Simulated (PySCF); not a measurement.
The vertical singlet excitations below were computed for one of the candidates. The calculation used TDDFT PBE0/def2-SVPD, vertical, gas phase, core orbitals frozen in the response in PySCF. Geometries: GFN2-xTB, one conformer each.

```csv
state,E (eV),f
S1,4.54,0.0019
S2,5.54,0.011
S3,5.93,0.041
S4,6.44,0.013
S5,6.71,0.167
S6,6.86,0.028
```

Orbital energies (eV): HOMO-3 -9.63, HOMO-2 -8.80, HOMO-1 -8.22, HOMO -7.32, LUMO -1.33, LUMO+1 -0.06, LUMO+2 0.23.

Question: Which candidate is it? All have the formula C6H7NOS.
A. `N#C[C@@H]1CC=C[S@@](=O)C1`
B. `C=CCC(=S)OCC#N`
C. `C=CCOc1sncc1`
D. `N#CC1=C[S@](=O)CCC1`

Answer: A. Its S1 lies at 4.54 eV; the nearest of the others has S1 at 3.97 eV. S1 is HOMO→LUMO (98%). Löwdin shares by element: HOMO oxygen 51%, sulfur 28%, carbon 12% or more; LUMO carbon 55% or more, sulfur 17%, oxygen 6% (atoms not listed hold the other 21%). At the same level the other candidates give, for their lowest levels:
- `C=CCC(=S)OCC#N`: 3.05 eV (f 0.000); 5.08 eV (f 0.020); 5.31 eV (f 0.165); 5.48 eV (f 0.002); 5.67 eV (f 0.129); T1 2.63 eV; HOMO -6.79, LUMO -2.01 eV
- `N#CC1=C[S@](=O)CCC1`: 3.97 eV (f 0.032); 4.96 eV (f 0.034); 5.75 eV (f 0.035); 6.08 eV (f 0.252); 6.16 eV (f 0.004); T1 3.34 eV; HOMO -7.22, LUMO -2.09 eV
- `C=CCOc1ccns1`: 5.46 eV (f 0.047); 5.55 eV (f 0.102); 5.73 eV (f 0.008); 5.82 eV (f 0.002); 6.00 eV (f 0.090); T1 3.83 eV; HOMO -6.95, LUMO -0.65 eV
Triplets come from the Tamm–Dancoff approximation.

Run times: 4 timed runs behind this (TDDFT PBE0/def2-SVPD; inputs of 16 atoms) took 31 to 63 s of wall time each, on one thread of various AMD EPYC, Arm Neoverse and Intel Xeon processors (where recorded). Some hosts were shared with other jobs, which can slow a run.
